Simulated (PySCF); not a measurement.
Ga(H)2(F)(NH3) (FGaH5N), SMILES N.[F][GaH2] (of its parts, which are bonded in the computed structure), neutral, multiplicity 1. Coordinates come from a PBE0-D3(BJ)/def2-SVP optimisation.

These are PBE0-D3(BJ)/def2-SVP run with PySCF values and carry that method's errors.

Harmonic wavenumbers (cm⁻¹): 142, 161, 353, 380, 527, 580, 647, 665, 710, 755, 1166, 1608, 1633, 1963, 1972, 3486, 3618, 3650. Rotational constants (GHz): 9.147, 6.527, 4.145; symmetry number 1.

### Question
Work out the zero-point energy and the ideal-gas rigid-rotor harmonic-oscillator thermochemistry at 298.15 K and 1 atm.

### Answer
ZPE = ½ Σ hcν = ½ × 24015 cm⁻¹ = 143.64 kJ/mol. H − E(el) = 161.00 kJ/mol. Entropy in J/(mol K): translation 167.11, rotation 103.25, vibration 41.47, total 311.83. G − E(el) = 68.03 kJ/mol. Cp = 87.11 J/(mol K). Modes under 150 cm⁻¹ make the vibrational entropy uncertain.
